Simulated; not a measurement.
Results of a calculation; reference values are marked as such.
Problem. Level of theory: scalar-relativistic Kohn-Sham, PBE, spin-polarised, spherical densities, finite nucleus; open shells are filled with parallel spins first (spin-orbit coupling, left out, can overturn this in heavy ions); Fermi nuclear charge, rms radius of each element as measured or else 0.836 A^(1/3) + 0.57 fm (a radial shooting solver on a logarithmic mesh with Libxc functionals). Response by self-consistent Sternheimer equations with the Hartree and adiabatic LDA kernel, the relativistic mass of each level held fixed and spin-orbit coupling left out. For heavy and open-shell atoms this level of theory can miss by tens of per cent. Rank Ga, Pm2+, Sn+, Cf+, As2+, Ta, Ar3+, At (NIST ground configurations) by static dipole polarisability, largest first.

Solution. Ta 80.10, Ga 64.49, Cf+ 52.20, At 42.14, Sn+ 27.00, Pm2+ 11.68, As2+ 10.01, Ar3+ 3.542 bohr^3.

Time and hardware: 8 timed runs behind this took 0.37 to 2.2 s of wall time each (median 1.2 s), on one thread (processor not recorded).
